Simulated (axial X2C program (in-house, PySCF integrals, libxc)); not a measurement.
RaS with a deliberately poor setting

Computed with an in-house relativistic program for diatomic molecules.

The run was started with this input:
```json
{"zs": [88, 16], "q": 0, "bas": ["dyall-v2z", "dyall-v2z"], "levels": ["PBE0", "HF", "B3LYP", "BP86"], "cc": false, "r0": 2.67, "npts": 10, "nst": 2, "ntry": 6, "opt": {"nrad": 30, "nth": 6}}
```
```bash
python so2c.py task.json out
```

Keys: zs atomic numbers; q charge; bas basis sets; levels methods; cc coupled cluster on or off; r0 starting distance in Å; npts points on the curve; nst determinants followed; ntry starts of the search; nrad radial grid points; nth angular grid points. HF also brings MP2.

Q: One numerical setting was spoiled on purpose. Which, and what came out?

A: Integration grid too coarse. The grid acts on the functional rows and the state search only. States: spin-free M_S = 0, Λ = 0; 2c Ω = 0. The apparent results, which are not to be taken for properties of RaS:

| Hamiltonian | level | points converged | Re (Å) | ωe (cm⁻¹) | De (eV) | curve-fit residual (μEh) |
| --- | --- | --- | --- | --- | --- | --- |
| spin-free | PBE0 | 10 of 10 | 2.653 | 363 | 3.46 | 3.4 |
| spin-free | HF | 10 of 10 | 2.687 | 349 | 1.12 | 0.42 |
| spin-free | MP2 | 10 of 10 | 2.706 | 311 | 2.23 | 4.1 |
| spin-free | B3LYP | 10 of 10 | 2.682 | 349 | 3.22 | 5 |
| spin-free | BP86 | 10 of 10 | 2.674 | 354 | 3.75 | 5.1 |
| 2c | PBE0 | 10 of 10 | 2.649 | 365 | 3.49 | 3.4 |
| 2c | HF | 10 of 10 | 2.683 | 350 | 1.14 | 0.43 |
| 2c | MP2 | 10 of 10 | 2.702 | 314 | 2.23 | 4.4 |
| 2c | B3LYP | 10 of 10 | 2.678 | 351 | 3.25 | 4.9 |
| 2c | BP86 | 10 of 10 | 2.671 | 356 | 3.77 | 5 |

Time and hardware: 11 timed runs behind this (inputs of 2 atoms) took 1.4 to 31 s of wall time each (median 5.9 s), on one thread of Arm Neoverse N1. The hosts were shared, so the times are rough.
